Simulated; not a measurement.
Reactions of H₅OPSSi (`OP([SiH3])S`).

Computed with an electronic-structure code on PBE0-D4/def2-TZVP structures; ΔE is electronic, products minus reactants. CBS: MP2 limit from def2 TZ/QZ plus the TZ coupled-cluster correction, frozen cores. This one scheme is used for every species, atoms too. Open shells (•) are unrestricted, without spin–orbit coupling. Spin–orbit coupling would lower the free atoms: a little for O, S, Si. Elements past krypton have def2 core potentials. For Ge, Sn outer-core shells are correlated without core-valence functions, so the limit isn't a true one: a few kJ/mol of doubt a bond, and 10 to 20 or more in all where bonds break to atoms. Scalar relativity is left out up to krypton. Each species was taken in one conformer, which may not be the lowest.

Task: Order these by ΔE at CCSD(T)/CBS, lowest first. (An estimate is asked.)
A. `OP([SiH3])S` + `[AlH3]` → `O[P]([AlH2])[SiH3]` + H₂S
B. `OP([SiH3])S` + `C=CS` → `C=CS[SiH3]` + `OPS`
C. `OP([SiH3])S` → 5 H• + O• + P• + S• + Si•
D. `OP([SiH3])S` + `NCN` → `NCN[SiH3]` + `OPS`
E. `OP([SiH3])S` + `[BH2][GeH2][CH3]` → `[BH2][GeH2][CH2][SiH3]` + `OPS`
F. `OP([SiH3])S` + NH₃ → `NP(O)S` + SiH₄
G. `OP([SiH3])S` + SiH₄ → `OP([SiH3])[SiH3]` + H₂S
H. `OP([SiH3])S` + `C[O][SnH]([OH])[Cl]` → `C[O][SnH]([Cl])[O][SiH3]` + `OPS`

Result: H (-98.2 kJ/mol), B (-46.1 kJ/mol), D (-35.7 kJ/mol), A (-14.3 kJ/mol), F (-5.1 kJ/mol), E (+4.1 kJ/mol), G (+16.5 kJ/mol), C (+2705.2 kJ/mol).

Largest T1 diagnostic: 0.014, for `O[P]([AlH2])[SiH3]`.

Wall-clock times of runs on species here (3 to 13 atoms): PBE0-D4/def2-TZVP relaxation (17 runs), 0.6 s to 3 min each on 2 to 4 threads, plus one NVIDIA H100 GPU for 2 of the runs; PBE0-D4/def2-TZVP vibrational analysis (12 runs), 2.9 s to 3.7 min each on 2 to 4 threads. They ran on various AMD EPYC, Arm Neoverse and Intel Xeon processors (where recorded). Some hosts and some GPUs were shared with other jobs. The program was a development build.
